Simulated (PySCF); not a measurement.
C₂H₁₀AlP, singlet, geometry from GFN2-xTB (such geometries of metal compounds can be far from the true shape).

The PySCF input:
```python
from pyscf import gto, scf, dft, solvent

mol = gto.M(
    atom='''
Al   -0.45122950   -0.09073767    0.73990732
H    -1.34653401   -1.32915415    0.33355421
C     1.18551942   -0.53511871    1.78851034
H     1.40530319   -1.60999492    1.75641160
H     1.11034918   -0.27467789    2.85022634
H     2.08710006   -0.02833268    1.42059918
C    -1.32276215    1.69058444    0.53179142
H    -1.61935951    2.14750681    1.48256627
H    -2.23865491    1.62344151   -0.06931289
H    -0.68369513    2.43030978    0.03235362
P     0.44918581   -0.41837763   -1.63749337
H     0.70085982   -1.77697773   -1.66861594
H     1.24988691   -0.13779507   -2.73868656
H    -0.71360280   -0.52186589   -2.37730110
''',
    basis='6-31g',
    verbose=4,
)

mf = dft.RKS(mol)
mf.xc = 'm062x'
mf = mf.PCM()
mf.with_solvent.method = 'IEF-PCM'
mf.with_solvent.eps = 78.3553
mf.with_solvent.vdw_scale = 1.0
mf.kernel()
```

Question: What does this run give for the Mulliken (on the basis functions themselves) charges in atom order, HOMO energy, HOMO-LUMO gap, total energy, dipole moment, nuclear repulsion energy?

Answer: 
The Mulliken (on the basis functions themselves) charges in atom order comes out as Al1 0.88, H2 -0.30, C3 -0.85, H4 0.16, H5 0.16, H6 0.16, C7 -0.85, H8 0.16, H9 0.16, H10 0.16, P11 0.00, H12 0.05, H13 0.06, H14 0.05 and the HOMO energy comes out as -8.31 eV. The HOMO-LUMO gap is 9.64 eV. The total energy comes out as -665.8019 Eh and the dipole moment is 4.27 D. The nuclear repulsion energy comes out as 208.4790 Eh.

Question: Roughly what does it cost on one core?

Answer: around 25 core-seconds (rough).
